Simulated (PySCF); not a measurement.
NICS in isomers of C7H8ClN.

Definitions: NICS(0) = −σiso at the ring centroid; NICS(1) = −σiso and NICS(1)zz = −σzz at ±1 Å along the ring normal z. Level: GIAO PBE0/pcSseg-1 (PySCF, non-relativistic, gas phase) on the GFN2-xTB geometries, one conformer each. Atom numbers follow the mapped SMILES.

Problem. Order these rings by mean NICS(1)zz, lowest (most negative) first (ppm).
A. ring C2–C3–C4–C5–C6–C8 in `[CH3:1][c:2]1[cH:3][cH:4][cH:5][c:6]([Cl:7])[c:8]1[NH2:9]`
B. ring C3–C4–C5–C6–C9 in `[N:1]#[C:2][C@H:3]1[CH2:4][CH2:5]/[C:6](=[CH:7]\[Cl:8])[CH2:9]1`
C. ring C3–C4–C5–C6–C7–C8 in `[NH2:1][CH2:2][c:3]1[cH:4][cH:5][cH:6][cH:7][c:8]1[Cl:9]`
D. ring C2–C3–C4–C6–C7–C8 in `[CH3:1][c:2]1[cH:3][c:4]([NH2:5])[cH:6][cH:7][c:8]1[Cl:9]`

Solution. C (-27.2), A (-24.3), D (-23.0), B (-2.5).

```
                SMILES                                              ring  NICS(0)  NICS(1)  NICS(1)zz  HOMA  rms pucker (Å)  ring atoms with four or more neighbours
          NCc1ccccc1Cl  6-membered carbocycle; formal bonds all aromatic     -9.1    -11.1      -27.2  1.00            0.00                                        0
        Cc1cccc(Cl)c1N  6-membered carbocycle; formal bonds all aromatic     -9.2    -10.4      -24.3  0.98            0.00                                        0
        Cc1cc(N)ccc1Cl  6-membered carbocycle; formal bonds all aromatic     -8.7     -9.9      -23.0  0.99            0.00                                        0
N#C[C@H]1CC/C(=C\Cl)C1    5-membered carbocycle; formal bonds all single     -4.0     -3.7       -2.5     –            0.17                                        4
```

NICS(0) gives another order. The isotropic NICS(1) gives the same order. HOMA uses Krygowski's 1993 parameters; it is left out where a ring has a four-coordinate atom, a triple bond, no multiple bond or a kind of bond without parameters. NICS(1) and NICS(1)zz are means over the two faces.

Run times: 4 timed runs behind this (PBE0/pcSseg-1 NMR shielding; inputs of 17 atoms) took 26 s to 2 min of wall time each, on one thread of Arm Neoverse N1 (where recorded). Some hosts were shared with other jobs, which can slow a run.
